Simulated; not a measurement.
Species: Bk2+. Configuration: [Rn] 5f9 (the NIST ground configuration).

Calculated with a radial shooting solver on a logarithmic mesh with Libxc functionals: scalar-relativistic Kohn-Sham, r2SCAN, spin-unpolarised, spherical densities, finite nucleus; meta-GGA in the generalised Kohn-Sham scheme; Fermi nuclear charge, rms radius 5.82 fm (estimated from 0.836 A^(1/3) + 0.57 fm).

Energy parts (eV):
part                       energy
total                  -872158.17
kinetic                1048958.49
electron-nucleus      -2227908.26
Hartree                 320935.12
exchange-correlation    -14143.52

Orbitals (lengths in bohr, moments of r in powers of bohr; r(max) is where P^2 peaks):
| orbital | occ. | eigenvalue (eV) | <r> | r(max) |
|---|---|---|---|---|
| 1s | 2 | -132215.8 | 0.01260 | 0.007358 |
| 2s | 2 | -25285.53 | 0.05283 | 0.04442 |
| 2p | 6 | -20602.05 | 0.04999 | 0.03857 |
| 3s | 2 | -6517.708 | 0.1364 | 0.1261 |
| 3p | 6 | -5229.650 | 0.1419 | 0.1302 |
| 3d | 10 | -4197.556 | 0.1295 | 0.1069 |
| 4s | 2 | -1729.797 | 0.2937 | 0.2802 |
| 4p | 6 | -1308.667 | 0.3184 | 0.3018 |
| 4d | 10 | -913.7325 | 0.3296 | 0.3045 |
| 4f | 14 | -507.4311 | 0.3215 | 0.2624 |
| 5s | 2 | -403.6656 | 0.6032 | 0.5756 |
| 5p | 6 | -270.8187 | 0.6808 | 0.6413 |
| 5d | 10 | -137.6870 | 0.7901 | 0.7170 |
| 5f | 9 | -17.3832 | 1.219 | 0.8956 |
| 6s | 2 | -69.5953 | 1.336 | 1.217 |
| 6p | 6 | -38.5460 | 1.667 | 1.471 |

The highest occupied level is 5f at -17.383 eV. The electron density at the nucleus is 1.054e+07 e/bohr^3 (large components only). For comparison, the ionisation energy in NIST's Atomic Spectra Database is 21.6 eV (semi-empirical). In exact Kohn-Sham theory the highest level is minus the ionisation energy, but local and semilocal functionals leave it too shallow, through self-interaction and a potential that decays too fast; potentials with the right tail come closer. The density falls to 0.001 e/bohr^3 at r = 3.59 bohr.

Beside tabulated values, note that spin-unpolarised runs miss the spin-polarisation part of the exchange energy of open shells, and scalar-relativistic runs lack spin-orbit coupling.

Timing: the run behind this took 0.19 s (wall time) on one thread (processor not recorded).
